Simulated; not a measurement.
Born–Oppenheimer molecular dynamics of CH₇Al₂NSi (12 atoms, charge 0, multiplicity 1). It goes on from the last frame of an earlier run, with new velocities.

All numbers below come from RKS CAM-B3LYP/STO-3G.

```
ensemble        : NVT, Langevin thermostat
time step       : 0.5 fs
steps asked     : 150
set temperature : 300 K
friction        : 0.005 /fs
seed            : 929541
```

Frames 1 fs apart, positions in Å, forces in eV/Å.

Velocities at 10 fs (Å/ps):

```
N 2.43 3.39 1.12
Al -0.99 -5.22 -0.21
C 1.27 0.38 4.84
Al -1.10 -0.40 -1.86
Si 0.06 5.77 -6.40
H 18.70 27.56 5.14
H 13.91 -5.11 3.72
H -30.38 -12.56 8.33
H -10.56 -12.03 29.06
H 3.53 3.85 -5.61
H 2.92 4.24 12.53
H 1.93 -10.62 14.31
```

```xyz
12
Properties=species:S:1:pos:R:3:forces:R:3 time_fs=10 energy_less_start_eV=0.020 T=259
N -1.925 2.060 1.643 -0.40 0.59 0.69
Al -0.939 0.854 0.899 0.08 0.01 -0.03
C -0.453 -1.005 1.015 0.56 1.07 -0.77
Al 0.473 -0.117 -0.464 -0.17 0.20 0.37
Si 1.863 -0.641 -2.185 0.09 -1.29 -1.25
H -1.705 3.073 1.574 0.00 -0.12 -0.36
H -2.664 2.003 2.376 0.30 -0.45 -0.12
H 0.053 -1.481 1.834 0.39 -0.15 0.75
H -1.135 -1.724 0.624 -1.11 -0.91 -0.35
H 2.042 0.384 -3.184 0.20 0.26 0.31
H 1.524 -1.771 -3.072 -0.19 0.48 0.73
H 3.159 -1.056 -1.717 0.24 0.31 0.03
12
Properties=species:S:1:pos:R:3:forces:R:3 time_fs=11 energy_less_start_eV=0.016 T=260
N -1.922 2.064 1.645 0.18 1.48 0.28
Al -0.940 0.849 0.898 -0.02 0.22 0.04
C -0.452 -1.005 1.020 0.10 0.50 -0.91
Al 0.472 -0.117 -0.466 -0.16 0.12 0.36
Si 1.863 -0.635 -2.192 0.39 -1.23 -0.79
H -1.688 3.100 1.578 -0.31 -1.23 -0.22
H -2.649 1.996 2.381 0.09 -0.34 0.10
H 0.024 -1.494 1.847 0.58 -0.06 0.83
H -1.150 -1.739 0.650 -0.78 -0.43 -0.34
H 2.046 0.389 -3.189 0.22 0.26 0.27
H 1.525 -1.765 -3.057 -0.26 0.27 0.50
H 3.161 -1.063 -1.704 -0.03 0.44 -0.11
12
Properties=species:S:1:pos:R:3:forces:R:3 time_fs=12 energy_less_start_eV=0.025 T=247
N -1.920 2.068 1.646 0.60 1.76 -0.04
Al -0.941 0.844 0.898 -0.13 0.42 0.12
C -0.451 -1.005 1.024 -0.38 -0.38 -0.80
Al 0.470 -0.118 -0.467 -0.13 0.04 0.33
Si 1.863 -0.630 -2.199 0.65 -1.06 -0.29
H -1.671 3.115 1.581 -0.51 -1.75 -0.12
H -2.635 1.986 2.387 -0.06 -0.22 0.26
H 0.000 -1.509 1.868 0.56 0.19 0.56
H -1.172 -1.757 0.672 -0.24 0.21 -0.23
H 2.050 0.396 -3.192 0.22 0.25 0.22
H 1.523 -1.759 -3.037 -0.33 0.01 0.21
H 3.165 -1.065 -1.694 -0.26 0.53 -0.23
12
Properties=species:S:1:pos:R:3:forces:R:3 time_fs=13 energy_less_start_eV=0.038 T=234
N -1.918 2.075 1.648 0.76 1.31 -0.21
Al -0.942 0.840 0.899 -0.24 0.61 0.18
C -0.449 -1.006 1.027 -0.78 -1.26 -0.50
Al 0.469 -0.118 -0.469 -0.11 -0.03 0.31
Si 1.863 -0.625 -2.205 0.83 -0.79 0.22
H -1.661 3.114 1.583 -0.56 -1.56 -0.05
H -2.620 1.974 2.396 -0.10 -0.09 0.32
H -0.019 -1.522 1.894 0.45 0.49 0.10
H -1.196 -1.774 0.689 0.32 0.81 -0.12
H 2.056 0.405 -3.191 0.22 0.22 0.16
H 1.518 -1.752 -3.016 -0.40 -0.29 -0.10
H 3.166 -1.064 -1.685 -0.39 0.57 -0.32
12
Properties=species:S:1:pos:R:3:forces:R:3 time_fs=14 energy_less_start_eV=0.050 T=219
N -1.915 2.082 1.650 0.63 0.15 -0.21
Al -0.942 0.836 0.900 -0.35 0.77 0.25
C -0.448 -1.009 1.031 -1.02 -1.79 -0.14
Al 0.469 -0.119 -0.470 -0.08 -0.08 0.29
Si 1.864 -0.622 -2.212 0.86 -0.43 0.63
H -1.655 3.098 1.584 -0.41 -0.67 -0.02
H -2.606 1.962 2.408 -0.02 0.04 0.23
H -0.034 -1.529 1.921 0.34 0.72 -0.33
H -1.217 -1.784 0.706 0.69 1.14 -0.07
H 2.063 0.416 -3.189 0.19 0.17 0.12
H 1.509 -1.746 -2.994 -0.46 -0.57 -0.40
H 3.163 -1.058 -1.682 -0.37 0.55 -0.34
12
Properties=species:S:1:pos:R:3:forces:R:3 time_fs=15 energy_less_start_eV=0.070 T=203
N -1.913 2.089 1.653 0.18 -1.58 0.01
Al -0.943 0.833 0.900 -0.45 0.89 0.31
C -0.448 -1.013 1.033 -1.09 -1.88 0.19
Al 0.467 -0.120 -0.471 -0.05 -0.12 0.26
Si 1.865 -0.618 -2.218 0.69 -0.18 0.83
H -1.657 3.074 1.584 -0.09 0.80 -0.06
H -2.595 1.951 2.423 0.20 0.18 -0.01
H -0.047 -1.527 1.945 0.29 0.83 -0.65
H -1.232 -1.784 0.722 0.82 1.19 -0.11
H 2.073 0.428 -3.185 0.15 0.09 0.08
H 1.494 -1.745 -2.977 -0.44 -0.67 -0.55
H 3.156 -1.044 -1.680 -0.22 0.45 -0.31
12
Properties=species:S:1:pos:R:3:forces:R:3 time_fs=16 energy_less_start_eV=0.091 T=191
N -1.910 2.095 1.655 -0.26 -3.16 0.27
Al -0.943 0.831 0.901 -0.49 0.97 0.35
C -0.448 -1.018 1.035 -0.96 -1.49 0.39
Al 0.466 -0.121 -0.473 -0.04 -0.15 0.25
Si 1.867 -0.614 -2.223 0.31 -0.18 0.80
H -1.661 3.057 1.585 0.21 2.14 -0.11
H -2.583 1.940 2.439 0.40 0.31 -0.27
H -0.058 -1.517 1.961 0.31 0.79 -0.76
H -1.242 -1.770 0.738 0.67 0.91 -0.22
H 2.085 0.439 -3.180 0.10 0.05 0.02
H 1.473 -1.753 -2.966 -0.32 -0.49 -0.51
H 3.144 -1.025 -1.681 0.07 0.29 -0.22
12
Properties=species:S:1:pos:R:3:forces:R:3 time_fs=17 energy_less_start_eV=0.075 T=187
N -1.907 2.099 1.658 -0.35 -3.48 0.38
Al -0.944 0.829 0.901 -0.45 0.98 0.35
C -0.449 -1.024 1.037 -0.64 -0.69 0.42
Al 0.466 -0.122 -0.474 -0.06 -0.16 0.26
Si 1.868 -0.610 -2.228 -0.17 -0.25 0.59
H -1.665 3.060 1.584 0.22 2.29 -0.09
H -2.568 1.929 2.454 0.50 0.42 -0.41
H -0.065 -1.500 1.970 0.36 0.61 -0.67
H -1.247 -1.745 0.751 0.29 0.38 -0.37
H 2.098 0.450 -3.176 0.04 -0.02 0.00
H 1.451 -1.763 -2.961 -0.14 -0.18 -0.37
H 3.133 -1.003 -1.683 0.41 0.10 -0.09
12
Properties=species:S:1:pos:R:3:forces:R:3 time_fs=18 energy_less_start_eV=0.035 T=206
N -1.905 2.099 1.661 -0.01 -2.35 0.23
Al -0.945 0.829 0.902 -0.37 0.95 0.31
C -0.452 -1.030 1.039 -0.20 0.29 0.27
Al 0.466 -0.123 -0.475 -0.11 -0.15 0.30
Si 1.869 -0.606 -2.233 -0.57 -0.40 0.38
H -1.668 3.082 1.583 -0.07 1.10 0.01
H -2.550 1.924 2.468 0.43 0.45 -0.35
H -0.067 -1.479 1.973 0.44 0.34 -0.42
H -1.249 -1.718 0.758 -0.22 -0.25 -0.52
H 2.111 0.460 -3.174 -0.02 -0.07 -0.02
H 1.428 -1.772 -2.962 0.07 0.16 -0.19
H 3.127 -0.981 -1.686 0.65 -0.06 0.00
12
Properties=species:S:1:pos:R:3:forces:R:3 time_fs=19 energy_less_start_eV=0.042 T=193
N -1.903 2.098 1.666 0.54 -0.70 -0.15
Al -0.945 0.829 0.902 -0.28 0.90 0.26
C -0.454 -1.035 1.042 0.20 1.28 -0.05
Al 0.466 -0.123 -0.476 -0.17 -0.15 0.34
Si 1.870 -0.602 -2.238 -0.82 -0.58 0.26
H -1.671 3.115 1.581 -0.39 -0.51 0.12
H -2.529 1.926 2.479 0.18 0.40 -0.06
H -0.066 -1.455 1.972 0.53 0.00 -0.05
H -1.252 -1.692 0.759 -0.70 -0.82 -0.60
H 2.122 0.467 -3.171 -0.08 -0.07 -0.07
H 1.406 -1.779 -2.964 0.25 0.44 -0.04
H 3.128 -0.960 -1.692 0.74 -0.18 0.04
12
Properties=species:S:1:pos:R:3:forces:R:3 time_fs=20 energy_less_start_eV=0.092 T=156
N -1.901 2.096 1.670 0.96 0.56 -0.54
Al -0.947 0.829 0.902 -0.20 0.83 0.21
C -0.456 -1.039 1.045 0.24 1.92 -0.55
Al 0.465 -0.124 -0.477 -0.21 -0.15 0.38
Si 1.871 -0.598 -2.242 -0.88 -0.77 0.31
H -1.678 3.141 1.576 -0.57 -1.64 0.19
H -2.509 1.934 2.488 -0.09 0.28 0.28
H -0.062 -1.430 1.971 0.58 -0.35 0.32
H -1.262 -1.673 0.752 -0.79 -1.05 -0.51
H 2.132 0.470 -3.168 -0.12 -0.02 -0.15
H 1.387 -1.781 -2.965 0.40 0.62 0.04
H 3.135 -0.942 -1.696 0.68 -0.24 0.02
12
Properties=species:S:1:pos:R:3:forces:R:3 time_fs=21 energy_less_start_eV=0.114 T=140
N -1.897 2.095 1.674 1.08 1.07 -0.72
Al -0.948 0.830 0.902 -0.14 0.76 0.16
C -0.458 -1.043 1.048 -0.07 2.06 -1.00
Al 0.465 -0.125 -0.478 -0.24 -0.14 0.41
Si 1.871 -0.595 -2.246 -0.69 -0.90 0.53
H -1.690 3.151 1.572 -0.54 -2.00 0.16
H -2.491 1.945 2.499 -0.27 0.15 0.50
H -0.053 -1.408 1.974 0.54 -0.59 0.47
H -1.279 -1.665 0.740 -0.40 -0.91 -0.23
H 2.139 0.470 -3.167 -0.15 0.08 -0.26
H 1.371 -1.777 -2.964 0.47 0.65 0.05
H 3.149 -0.927 -1.702 0.42 -0.25 -0.08
```

Of the whole run (75 fs, mean temperature of the second half 206 K): The mean temperature of the second half is 31 % below the set value. A run of 0.075 ps of so small a system gives no equilibrium averages. Limits of this set-up: minimal basis.

Run time: 6.2 min on 1 thread of Arm Neoverse V1 (shared host), peak memory 0.1 GiB.
